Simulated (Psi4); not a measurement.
F₃La (SMILES [F][La]([F])[F]), singlet, at a GFN2-xTB geometry (such geometries of metal compounds can be far from the true shape) (core potentials on La).

Psi4 was given this input:
```
memory 2 GB

molecule mol {
0 1
La    0.031016   -0.056518   -0.134807
F    -1.708650   -0.894191    0.331449
F    -0.051073    1.901421   -0.459249
F     1.563287   -0.649281    0.981575
}

set {
  basis def2-tzvpd
  reference rks
}

energy('m06-2x')
print_variables()
```

**Question.** What total energy does M06-2X/def2-TZVPD in Psi4 1.11 give?

**Answer.** -331.2693 Eh

**Question.** Estimate the dipole moment that M06-2X/def2-TZVPD returns for this input.

**Answer.** 3.65 D

**Question.** Estimate the nuclear repulsion energy that M06-2X/def2-TZVPD returns for this input.

**Answer.** 117.5673 Eh

**Question.** What is the computed number of basis functions (M06-2X/def2-TZVPD)?

**Answer.** 163
